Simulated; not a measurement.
Geometry (Å), basis def2-TZVPD:
```xyz
5

Zn    -0.00093     0.01832     0.00230
O      1.35674     0.09578    -1.15640
H      1.76161     0.93755    -1.43510
O     -1.34487    -0.32842     1.12723
H     -1.82850     0.37385     1.59957
```

Output of a run of the program:

```
WARN dft: RAYON_NUM_THREADS=1 ignored (pool sized by the plan → 1); use --threads N
Functional definition: HSE06
integrals: 0.08 GiB planned
1007 factors; their error is unknown
integrals: 0.11 GiB planned
90 factors; integrals over basis functions are off by at most 5.9e-5 eV
mean field: 0.86 GiB planned
mean field evaluation 1: about -52486.7202 eV, gradient 1.2e2 eV
mean field evaluation 2: about -52285.7612 eV, gradient 2.5e2 eV
mean field evaluation 4: about -52525.9340 eV, gradient 2.1e1 eV
mean field evaluation 8: about -52527.3530 eV, gradient 2.1e0 eV
mean field evaluation 16: about -52527.4815 eV, gradient 1.1e-4 eV
mean field evaluation 32: about -52526.2210 eV, gradient 9.0e-1 eV
mean field -52527.48153111 eV, -1930.3493418624 hartree, gradient 1.1e-5 eV, S^2 0.766863; 4 other end points of the search recorded, 0 dependent functions left out
the calculation of the forces begins
reference -52527.48159790 eV, -1930.3493443171 hartree; 24, 23 occupied and 125, 126 virtual orbitals, 1007 factors
Total energy: -52527.48159790 eV, -1930.3493443171 hartree
Atom 0 at    -0.000935     0.018324     0.002298 Å, force     0.000476    -0.009330    -0.001170 eV/Å
Atom 1 at     1.356735     0.095778    -1.156404 Å, force    -0.040411     0.093377     0.042300 eV/Å
Atom 2 at     1.761606     0.937552    -1.435102 Å, force    -0.066743    -0.105500     0.048660 eV/Å
Atom 3 at    -1.344869    -0.328418     1.127228 Å, force     0.030319     0.104483    -0.017487 eV/Å
Atom 4 at    -1.828497     0.373846     1.599566 Å, force     0.076360    -0.083030    -0.072304 eV/Å
Dipole moment:    -0.029132     0.571132     0.071627 e Å
```

Q: Write an input that produces this run.

A: Several could match; the one computed here: 
Input:
```yaml
crystal:
  periodic: [false, false, false]
  atoms:
    - {symbol: Zn, position_ang: [-0.00093466, 0.01832399, 0.00229804]}
    - {symbol: O, position_ang: [1.35673545, 0.09577826, -1.15640362]}
    - {symbol: H, position_ang: [1.76160617, 0.93755163, -1.43510186]}
    - {symbol: O, position_ang: [-1.34486906, -0.32841800, 1.12722789]}
    - {symbol: H, position_ang: [-1.82849740, 0.37384644, 1.59956645]}
basis:
  gaussian:
    orbitals: def2-TZVPD
hamiltonian:
  xc: {name: HSE06}
total_charge: 1
magnetization: {spin_polarized: true, initial_magnetization: 1}
output: {forces: true}
```
